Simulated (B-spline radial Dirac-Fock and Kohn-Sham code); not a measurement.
**EELS cross sections of the At O4 edge**

System: neutral astatine in the configuration [Xe] 4f14 5d10 6s2 6p5. Method: the first Born approximation with generalised oscillator strengths from a Dirac-Hartree-Slater potential (longitudinal and transverse terms; continuum final states only, so no white lines or fine structure). Computed with an atomic code on a B-spline grid. The edge is taken at 48.54 eV (orbital energy of the model).

Generalised oscillator strength df/dE of the whole subshell in 10⁻³ per eV, against momentum transfer:

```tsv
q (1/a₀)	3 eV above	20 eV above	150 eV above	300 eV above
0.0400	20.9	159	1.03	0.579
0.0695	20.9	159	1.03	0.579
0.121	21.0	158	1.06	0.580
0.210	21.2	157	1.12	0.582
0.365	21.6	153	1.33	0.589
0.634	22.0	139	2.02	0.612
1.10	19.0	103	4.53	0.713
1.91	7.40	38.5	13.6	1.46
3.33	0.783	4.54	14.6	7.98
5.78	0.137	0.516	1.72	3.23
10.0	0.000835	0.00343	0.0282	0.121
17.5	0.000169	0.000557	0.00130	0.00238
30.3	3.08e-06	9.81e-06	2.49e-05	4.59e-05
```

As q goes to zero the values tend to the optical oscillator strength. At 300 eV above the edge the largest value on this grid is at q = 3.33 per a₀; a free electron at rest would take up the loss of 349 eV at q = 5.06 per a₀, where the Bethe ridge forms once the loss is well above the edge energy.
